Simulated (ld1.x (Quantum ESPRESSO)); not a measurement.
**How hard is this zinc (Zn) PAW potential?**

```
Element                 : zinc (Zn)
Generator               : ld1.x (Quantum ESPRESSO) 7.5
Type                    : PAW
Functional              : PBEsol
Relativity              : scalar-relativistic
Frozen core             : [Ne] 3s2
Valence charge          : 18
Reference configuration : 3p6 3d10 4s1 4p0 (charge +1)
Partial waves           : 4s (bound): rcut 1.50, rcutus 2.22 bohr; 4s channel at 2.15 Ry: rcut 1.50, rcutus 2.22 bohr; 3p (bound): rcut 1.00, rcutus 1.05 bohr; 4p (bound, empty): rcut 1.00, rcutus 1.05 bohr; 3d (bound): rcut 1.00, rcutus 1.40 bohr; 3d channel at -1 Ry: rcut 1.00, rcutus 1.40 bohr
Local potential         : all-electron potential smoothed inside 0.80 bohr (lloc = -2)
Core correction         : Bessel-smoothed model core, default radius (core density twice the valence density)
Augmentation charge     : BESSEL, radius 0.80 bohr
```

The pseudo-atom Hamiltonian at the reference potential is diagonalised in spherical Bessel functions j_l(qr) that vanish at 20 bohr, with q² up to the cutoff. All-electron valence levels (Ry): 4s -1.0278, 3p -6.8311, 4p -0.5666, 3d -1.4547.

Q: How do the lowest levels (Ry) of each channel move with the cutoff, and are there ghosts?

A:

```
cutoff (Ry)      s #1     s #2     s #3     p #1     p #2     d #1     d #2     f #1    f #2  Σ f·Δε (mRy)
          8   -1.0278  -0.2584  -0.0918  -2.6073  -0.3415  -0.2066  -0.0739  -0.0490  0.0515       37824.4
         18   -3.3443  -1.0278  -0.2583  -5.2359  -0.4612  -0.5048  -0.1329  -0.0490  0.0515       19071.0
         40  -15.0888  -1.0279  -0.2584  -6.6780  -0.5338  -1.4333  -0.1654  -0.0490  0.0515        1132.8
         60  -15.9944  -1.0279  -0.2584  -6.8169  -0.5515  -1.4539  -0.1660  -0.0490  0.0515          93.6
        110  -16.0445  -1.0279  -0.2584  -6.8305  -0.5664  -1.4546  -0.1660  -0.0490  0.0515           4.8
        180  -16.0549  -1.0279  -0.2584  -6.8311  -0.5666  -1.4547  -0.1660  -0.0490  0.0515           0.6
        400  -16.0550  -1.0279  -0.2584  -6.8312  -0.5666  -1.4547  -0.1660  -0.0490  0.0515           0.0
```

Result: ghost state, extra bound levels that the all-electron valence spectrum of the same l lacks: s at -218.4 eV (a true bound ghost makes a file unfit for plane-wave use); 10 mRy is reached at 90 Ry and 1 mRy at 140 Ry.

The calculation behind this took 2 s of wall time on one thread (processor not recorded).
